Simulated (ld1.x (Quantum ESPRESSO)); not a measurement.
## Pseudopotential generation for Ni: PAW, PBEsol, scalar-relativistic.

ld1.x (Quantum ESPRESSO) 7.5 input, shortened:

```
&input
   title='Ni', zed=28., rel=1, dft='PBESOL', iswitch=3,
   config='[Ar] 3d8 4s2 4p0'
 /
 &inputp
   pseudotype=3, lpaw=.true., tm=.true., lloc=-2, rcloc=1.40,
   nlcc=.true., new_core_ps=.true., rcore=0.90,
   which_augfun='PSQ', rmatch_augfun_nc=.true.
 /
6
3S  1  0   2.00   0.00  1.20  1.35  0.0
4S  2  0   2.00   0.00  1.20  1.35  0.0
3P  2  1   6.00   0.00  1.25  1.60  0.0
4P  3  1   0.00   0.00  1.25  1.60  0.0
3D  3  2   8.00   0.00  1.00  1.35  0.0
3D  3  2   0.00   0.35  1.00  1.35  0.0
 &test
   configts(1)='3s2 3p6 3d8 4s2 4p0'
 /
```

All-electron outer shells of the reference configuration (PBEsol, scalar-relativistic, ld1.x):

```
shell  level (eV)  outermost node (bohr)  outermost maximum (bohr)
   2s     -980.86                   0.07                      0.21
   2p     -844.17                      –                      0.16
   3s     -110.78                   0.30                      0.64
   3p      -71.25                   0.27                      0.65
   3d       -8.90                      –                      0.63
   4s       -5.66                   0.92                      2.24
   4p       -1.19                   1.00                      3.14
```

(1) Estimate the cutoffs (Ry, on a coarse ladder) from which the occupation-weighted sum of valence levels, in a spherical-Bessel basis at the reference potential, stays within 10 and 1 mRy of its value at 400 Ry.

(2) What does a ghost test show?

(3) Is the overlap operator S = 1 + Σ q|β⟩⟨β| positive definite (Bessel basis up to 400 Ry)?

(4) Which valence shell sets the plane-wave cutoff?

Answers

(1) 70 Ry and 110 Ry.

(2) No extra level below or beside the all-electron valence levels (s, p, d, f tested).

(3) Yes: its lowest eigenvalue is 0.08 (p channel).

(4) 3d: its level needs 70 Ry to come within 1 mRy, against 55 Ry for 4s.

Its largest configuration-test error is -0.6 meV (3s2 3p6 3d8 4s1 4p0). Test run stopped at test 2 of 7 (negative rho).

Run time: the run behind this took 1.4 s on one thread (processor not recorded).
